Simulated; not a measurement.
Program: an electronic-structure code. Geometries: PBE0-D4/def2-TZVP. ΔE: electronic, gas phase. CCSD(T)/CBS adds triple-zeta CCSD(T) − MP2 to the extrapolated MP2 energy (def2 sets, frozen cores). DFT in def2-TZVPP. B3LYP here is the variant with VWN-RPA as its local correlation; programs differ in this. Each species was taken in one conformer, which may not be the lowest.

`C[C@H]1N[Si@H]1C` + `NC(O)(F)F` → `COC(N)(F)F` + `CC1N[SiH2]1`  (substitution at a C–Si bond)

Q: Is it downhill or uphill in electronic energy at CCSD(T)/CBS, and by how much? (Estimate.)

A: Computed: Uphill: ΔE = +22.5 kcal/mol.

Q: What do these levels give: ωB97M-V, B3LYP, CCSD(T)/def2-TZVPP, HF/def2-QZVPP, HF/CBS(def2), MP2/CBS(def2)? (Estimate.)

A: Computed: ωB97M-V 22.5, B3LYP 21.0, CCSD(T)/def2-TZVPP 21.9, HF/def2-QZVPP 19.6, HF/CBS(def2) 19.6, MP2/CBS(def2) 24.2 kcal/mol.

Largest T1 diagnostic among the species: 0.012.

In def2-TZVPP, CCSD(T) changes the Hartree–Fock value by +2.2 kcal/mol (the triples alone add +0.0 kcal/mol) and MP2 changes it by +3.9 kcal/mol.

Wall-clock times of runs on species here (8 to 14 atoms): PBE0-D4/def2-TZVPP single point (4 runs), 2.9 to 4.2 s each; CCSD(T)/def2-TZVPP single point (4 runs), 2.2 to 8 min each. They ran on 2 to 4 threads of Arm Neoverse V1 or Intel Xeon Platinum 8259CL. The hosts were shared, so the times are rough. The program was a development build.
